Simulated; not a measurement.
Values are calculated unless marked as measured or tabulated.
Li2+, configuration 1s1.

Level of theory: scalar-relativistic Kohn-Sham, r2SCAN, spin-unpolarised, spherical densities, finite nucleus; meta-GGA in the generalised Kohn-Sham scheme; Fermi nuclear charge, rms radius 2.444 fm; without spin polarisation the odd electron is poorly described (a radial shooting solver on a logarithmic mesh with Libxc functionals).

Energy parts (hartree):
part                    energy
total                 -4.32568
kinetic                4.30991
electron-nucleus      -8.80768
Hartree                0.91314
exchange-correlation  -0.74105

Orbitals (lengths in bohr, moments of r in powers of bohr; r(90%) holds 90 % of the orbital's charge):
\begin{tabular}{lrrrrrr}
orbital & occ. & eigenvalue (hartree) & <1/r> & <r> & <r^2> & r(90%) \\ \hline
1s & 1 & -3.66105 & 2.936 & 0.5146 & 0.3552 & 0.917 \\
\end{tabular}

The highest occupied level is 1s at -99.622 eV. Summed over all electrons, <r^2> = 0.3552 bohr^2, which gives a Langevin (diamagnetic) susceptibility term of -0.281 x 10^-6 cm^3/mol. For comparison, the ionisation energy in NIST's Atomic Spectra Database is 122.45 eV (theoretical). In exact Kohn-Sham theory the highest level is minus the ionisation energy, but local and semilocal functionals leave it too shallow, through self-interaction and a potential that decays too fast; potentials with the right tail come closer. The density falls to 0.001 e/bohr^3 at r = 1.55 bohr.

Run time: the calculation behind this took 0.04 s of wall time on one thread (processor not recorded).
